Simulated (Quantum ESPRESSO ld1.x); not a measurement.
Am VII, 89 electrons, occupied as [Rn] 5f3.

Calculated with ld1.x of Quantum ESPRESSO 7.5: Dirac Kohn-Sham, PBEsol, spin-unpolarised, spherical densities, point nucleus; open shells fill j = l - 1/2 first.

Energy parts (hartree):
total: -30506.34
kinetic: 38160.86
electron-nucleus: -79224.50
Hartree: 11055.33
exchange-correlation: -498.03

Orbitals (lengths in bohr, moments of r in powers of bohr):
orbital	occ.	eigenvalue (hartree)	<r>
1s1/2	2	-4607.59	0.01299
2s1/2	2	-873.530	0.05372
2p1/2	2	-843.012	0.04333
2p3/2	4	-677.771	0.05399
3s1/2	2	-225.037	0.1401
3p1/2	2	-211.219	0.1314
3p3/2	4	-172.821	0.1505
3d3/2	4	-151.321	0.1295
3d5/2	6	-143.681	0.1351
4s1/2	2	-60.6359	0.3036
4p1/2	2	-54.3650	0.3015
4p3/2	4	-44.1827	0.3388
4d3/2	4	-34.3161	0.3342
4d5/2	6	-32.4651	0.3451
4f5/2	6	-19.4791	0.3312
4f7/2	8	-18.9830	0.3365
5s1/2	2	-15.9618	0.6249
5p1/2	2	-13.4630	0.6471
5p3/2	4	-10.9305	0.7249
5d3/2	4	-7.27060	0.7983
5d5/2	6	-6.88611	0.8243
6s1/2	2	-4.54515	1.310
6p1/2	2	-3.74069	1.421
6p3/2	4	-3.22033	1.591
5f5/2	3	-2.89971	1.093
5f7/2	0	-2.84133	1.112

The highest occupied level is 5f5/2 at -78.905 eV. The density falls to 0.001 e/bohr^3 at r = 3.09 bohr. Summed over all electrons, <r^2> = 39.96 bohr^2, which gives a Langevin (diamagnetic) susceptibility term of -31.6 x 10^-6 cm^3/mol. For comparison, the ionisation energy in NIST's Atomic Spectra Database is 95 eV (theoretical). In exact Kohn-Sham theory the highest level is minus the ionisation energy, but local and semilocal functionals leave it too shallow, through self-interaction and a potential that decays too fast; potentials with the right tail come closer.

Beside tabulated values, note that spin-unpolarised runs miss the spin-polarisation part of the exchange energy of open shells.

The calculation behind this took 0.92 s of wall time on one thread (processor not recorded).
